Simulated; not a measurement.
A set of 12 reactions (ligand exchange), with CCSD(T)/CBS values in kJ/mol:

```json
{"reaction": "`[BH2][Ga]([OH])[F]` + HCl → `[OH][Ga]([F])[Cl]` + BH₃", "ΔE": "-95.6"}
{"reaction": "`C[Se][InH2]` + `C[S][AlH][OH]` → `C[S][AlH][O][InH2]` + `C[SeH]`", "ΔE": "59.7"}
{"reaction": "`CS[SiH2][SiH2]N` + `BO` → `BO[SiH2]SC` + `N[SiH3]`", "ΔE": "-90.3"}
{"reaction": "`[OH][Al]([OH])[O][SiH3]` + H₂S → `[OH][Al]([OH])[SH]` + `O[SiH3]`", "ΔE": "49.4"}
{"reaction": "`C[SiH2]/C(Cl)=C\\F` + `BS` → `BS[SiH2]C` + `F/C=C/Cl`", "ΔE": "-41.8"}
{"reaction": "`B[Si](O)(F)[SiH3]` + `O[SiH2]F` → `BO[SiH2]F` + `O[SiH](F)[SiH3]`", "ΔE": "-162.5"}
{"reaction": "`C[O][Ge][F]` + NH₃ → `[NH2][Ge][F]` + CH₃OH", "ΔE": "29.6"}
{"reaction": "`[Cl][InH][GeH3]` + HI → `[Cl][InH][I]` + GeH₄", "ΔE": "-92.0"}
{"reaction": "`[BH2][GeH]([CH3])[CH3]` + `N[SiH](F)F` → `BN[SiH](F)F` + `[CH3][GeH2][CH3]`", "ΔE": "-149.4"}
{"reaction": "`[CH3][GeH]([NH2])[NH2]` + H–F → `[CH3][GeH]([NH2])[F]` + NH₃", "ΔE": "-69.9"}
{"reaction": "`F[Si](F)(Cl)[GeH3]` + `OCBCl` → `ClBC[O][GeH3]` + `F[SiH](F)Cl`", "ΔE": "-4.6"}
{"reaction": "`[CH3][Zr]([CH3])([F])[F]` + NH₃ → `[CH3][Zr]([NH2])([F])[F]` + CH₄", "ΔE": "-117.8"}
```

Gas-phase electronic energies from the program, PBE0-D4/def2-TZVP geometries. CBS: MP2 limit from def2 TZ/QZ plus the TZ coupled-cluster correction, frozen cores. This one scheme is used for every species. Double bonds are as drawn, so ΔE can hold a change between cis and trans. DFT in def2-TZVPP. B3LYP here is the variant with VWN-RPA as its local correlation; programs differ in this. Elements past krypton have def2 core potentials. For Ga, Ge, I, In, Se, Zr outer-core shells are correlated without core-valence functions, which leaves a few kJ/mol of doubt a bond. Scalar relativity is left out up to krypton. Each species was taken in one conformer, which may not be the lowest.

(1) Give the mean, mean absolute and largest difference (level minus CCSD(T)/CBS, kJ/mol) for: PBE-D4, ωB97X-V, B2PLYP, r2SCAN, PBE0, B3LYP, HF/def2-TZVPP, MP2/def2-TZVPP, CCSD/def2-TZVPP, CCSD(T)/def2-TZVPP, HF/def2-QZVPP, HF/CBS(def2), MP2/CBS(def2), CCSD/CBS(def2). (Best estimate.)

The largest T1 diagnostic in the set is 0.016, for `[CH3][Zr]([NH2])([F])[F]` (customary mark 0.02).

CCSD(T)/CBS is a level of theory with its own doubt, and the functionals carry their triple-zeta basis error, so these figures describe this set and don't rank the functionals.

## Answers

(1) Computed: 
| level | mean | mean absolute | largest |
| --- | --- | --- | --- |
| PBE-D4 | 6.0 | 9.2 | 26.5 |
| ωB97X-V | -1.5 | 2.6 | -10.9 |
| B2PLYP | -3.7 | 5.0 | -11.0 |
| r2SCAN | -0.6 | 4.0 | -12.9 |
| PBE0 | 2.4 | 6.8 | 15.2 |
| B3LYP | -2.2 | 4.1 | -16.4 |
| HF/def2-TZVPP | -12.4 | 14.5 | -30.8 |
| MP2/def2-TZVPP | -3.7 | 4.6 | -13.1 |
| CCSD/def2-TZVPP | -1.7 | 3.9 | -7.8 |
| CCSD(T)/def2-TZVPP | -1.0 | 3.0 | -6.4 |
| HF/def2-QZVPP | -13.0 | 15.6 | -33.3 |
| HF/CBS(def2) | -13.1 | 15.7 | -33.6 |
| MP2/CBS(def2) | -2.6 | 4.0 | -7.3 |
| CCSD/CBS(def2) | -0.6 | 1.4 | -4.0 |

Wall-clock times of runs on species here (2 to 14 atoms): PBE-D4/def2-TZVPP single point (46 runs), 0.2 to 10 s each on 2 to 4 threads, plus one NVIDIA H100 GPU for 2 of the runs; PBE0-D4/def2-TZVPP single point (46 runs), 0.15 to 14 s each on 2 to 4 threads, plus one NVIDIA H100 GPU for 2 of the runs; CCSD(T)/def2-QZVPP single point (17 runs), 0.75 to 87 s each on 2 to 4 threads, plus one NVIDIA H100 GPU for 5 of the runs; MP2/def2-QZVPP single point (29 runs), 4.3 to 56 s each on 2 to 4 threads, plus one NVIDIA H100 GPU for 2 of the runs; PBE0-D4/def2-TZVP relaxation (46 runs), 0.6 s to 7.6 min each on 2 to 4 threads, plus one NVIDIA H100 GPU for 3 of the runs; PBE0-D4/def2-TZVP vibrational analysis (37 runs), 1.2 s to 7.5 min each on 2 to 4 threads. They ran on various AMD EPYC, Arm Neoverse and Intel Xeon processors (where recorded). Some hosts and some GPUs were shared with other jobs. The program was a development build.
